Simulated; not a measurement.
Values are calculated unless marked as measured or tabulated.
Species: the magnesium ion Mg+. Configuration: [Ne] 3s1. Code: a radial shooting solver on a logarithmic mesh with Libxc functionals. Model: Dirac Kohn-Sham, PBE, spin-unpolarised, spherical densities, finite nucleus; Fermi nuclear charge, rms radius 3.057 fm.

X-ray form factor f0, the Fourier transform of the density (f0(0) = 11):

sin(theta)/lambda (1/angstrom),f0 (electrons)
0.05,10.758
0.1,10.163
0.15,9.452
0.2,8.756
0.25,8.092
0.3,7.442
0.4,6.172
0.5,5.016
0.6,4.052
0.8,2.738
1,2.034
1.25,1.606
1.5,1.390
2,1.119

Timing: the calculation behind this took 0.05 s on one thread (processor not recorded).
